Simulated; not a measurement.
Valence configurations of Po+. Method: Dirac Kohn-Sham, BLYP, spin-unpolarised, spherical densities, finite nucleus; open shells are shared between the two j in proportion to 2j + 1; Fermi nuclear charge, rms radius 5.5628 fm; computed with a radial shooting solver on a logarithmic mesh with Libxc functionals. Energies are relative to [Hg] 6p3; eigenvalues in eV.

| valence | E (eV) | e(4f5/2) | e(4f7/2) | e(5d3/2) | e(5d5/2) | e(6p1/2) |
|---|---|---|---|---|---|---|
| [Hg] 6p3 | 0.000 | -184.11 | -178.13 | -43.422 | -39.969 | -14.911 |
| [Xe] 4f14 5d10 6s1 6p4 | 11.848 | -185.84 | -179.86 | -45.003 | -41.531 | -15.715 |
| [Xe] 4f14 5d9.5 6s2 6p3.5 | 14.585 | -187.40 | -181.42 | -45.842 | -42.318 | -15.689 |
| [Xe] 4f14 5d10 6p5 | 23.989 | -187.51 | -181.53 | -46.523 | -43.030 | -16.479 |
| [Xe] 4f14 5d9 6s1 6p5 | 42.717 | -192.36 | -186.37 | -49.744 | -46.129 | -17.210 |
| [Xe] 4f14 5d8 6s2 6p5 | 63.490 | -197.32 | -191.33 | -52.998 | -49.261 | -17.944 |
| [Xe] 4f13.5 5d10 6s2 6p3.5 | 86.254 | -194.61 | -188.55 | -46.880 | -43.259 | -15.762 |
| [Xe] 4f13 5d10 6s2 6p4 | 177.42 | -205.26 | -199.12 | -50.384 | -46.593 | -16.608 |
| [Xe] 4f13 5d8 6s2 6p6 | 251.77 | -218.81 | -212.65 | -60.075 | -55.999 | -19.588 |
| [Xe] 4f11.5 5d10 6s2 6p5.5 | 481.15 | -238.10 | -231.70 | -61.155 | -56.854 | -19.120 |

NIST lists [Hg] 6p3 as the ground configuration; this level of theory agrees among the configurations tried. The energies are those of spherical spin-averaged densities, not of single terms.

Cost: 10 timed runs behind this took 0.19 to 0.35 s of wall time each (median 0.27 s), on one thread (processor not recorded).
